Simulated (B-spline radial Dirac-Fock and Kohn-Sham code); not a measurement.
Energy-loss ionisation edge P1 (6s) of Cf

System: the Cf atom in the configuration [Rn] 5f10 7s2. The computed values come from a radial atomic solver: the first Born approximation with generalised oscillator strengths from a Dirac-Hartree-Slater potential (longitudinal and transverse terms; continuum final states only, so no white lines or fine structure). The edge is taken at 60.34 eV (orbital energy of the model).

Generalised oscillator strength df/dE of the whole subshell in 10⁻³ per eV, against momentum transfer:

| q (1/a₀) | 1 eV above | 30 eV above | 80 eV above | 125 eV above |
| --- | --- | --- | --- | --- |
| 0.0400 | 3.95 | 1.21 | 0.487 | 0.333 |
| 0.0527 | 4.01 | 1.22 | 0.488 | 0.333 |
| 0.0695 | 4.11 | 1.23 | 0.489 | 0.334 |
| 0.0916 | 4.29 | 1.26 | 0.492 | 0.334 |
| 0.121 | 4.59 | 1.30 | 0.498 | 0.336 |
| 0.159 | 5.11 | 1.37 | 0.507 | 0.339 |
| 0.210 | 6.01 | 1.49 | 0.523 | 0.343 |
| 0.277 | 7.52 | 1.72 | 0.553 | 0.351 |
| 0.365 | 10.0 | 2.11 | 0.608 | 0.366 |
| 0.481 | 14.0 | 2.84 | 0.715 | 0.395 |
| 0.634 | 19.9 | 4.20 | 0.932 | 0.455 |
| 0.836 | 27.3 | 6.72 | 1.40 | 0.586 |
| 1.10 | 33.8 | 11.0 | 2.50 | 0.906 |
| 1.45 | 33.4 | 16.5 | 5.06 | 1.75 |
| 1.91 | 21.8 | 17.8 | 10.2 | 3.97 |
| 2.52 | 6.79 | 9.43 | 14.8 | 8.33 |
| 3.33 | 0.457 | 1.37 | 8.88 | 9.33 |
| 4.39 | 0.0484 | 0.266 | 1.96 | 3.41 |
| 5.78 | 0.00376 | 0.0249 | 0.182 | 0.538 |
| 7.62 | 0.0124 | 0.0205 | 0.0264 | 0.0247 |
| 10.0 | 0.000883 | 0.00379 | 0.0111 | 0.0251 |
| 13.2 | 3.67e-05 | 4.51e-05 | 0.000234 | 0.000898 |
| 17.5 | 9.44e-05 | 0.000120 | 0.000186 | 0.000265 |
| 23.0 | 9.04e-06 | 3.77e-05 | 6.48e-05 | 9.56e-05 |
| 30.3 | 8.49e-07 | 1.17e-06 | 1.78e-06 | 2.31e-06 |
| 40.0 | 7.84e-07 | 2.22e-06 | 3.62e-06 | 4.81e-06 |

As q goes to zero the values tend to the optical oscillator strength. At 125 eV above the edge the largest value on this grid is at q = 3.33 per a₀; a free electron at rest would take up the loss of 185 eV at q = 3.69 per a₀, where the Bethe ridge forms once the loss is well above the edge energy.
